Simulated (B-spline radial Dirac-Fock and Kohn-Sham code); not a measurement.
# Characteristic X-ray lines: Fr⁴⁷⁺

System: the Fr⁴⁷⁺ ion, [Kr] 4d4.

Level of theory: relaxed Dirac-Fock hole states (ΔSCF) with Breit and QED corrections and a finite nucleus; a radial finite-basis atomic code. A line energy is the difference of two single-hole energies; the list is a selection of electric-dipole transitions between resolved j subshells. The model has no electron correlation.

```csv
line,energy (eV),wavelength (Å)
Kβ2' (K-N3),100700.6,0.12312
Kβ2'' (K-N2),100485.3,0.12339
Kβ1 (K-M3),97553.0,0.12709
Kβ3 (K-M2),96875.0,0.12798
Kα1 (K-L3),86102.3,0.14400
Kα2 (K-L2),83224.9,0.14897
Lγ3 (L1-N3),18213.1,0.68074
Lγ2 (L1-N2),17997.9,0.68888
Lγ5 (L2-N1),17108.9,0.72468
Lβ3 (L1-M3),15065.5,0.82297
Lβ1 (L2-M4),14840.4,0.83545
Lβ4 (L1-M2),14387.5,0.86175
Lβ6 (L3-N1),14231.5,0.87119
Lη (L2-M1),13324.8,0.93048
Lα1 (L3-M5),12102.7,1.0244
Lα2 (L3-M4),11963.0,1.0364
Lℓ (L3-M1),10447.4,1.1867
Mζ1 (M5-N3),2495.7,4.9679
Mζ2 (M4-N2),2420.1,5.1231
```

Values without a named source are computed, but for edge energies of neutral atoms, which are taken from tables.
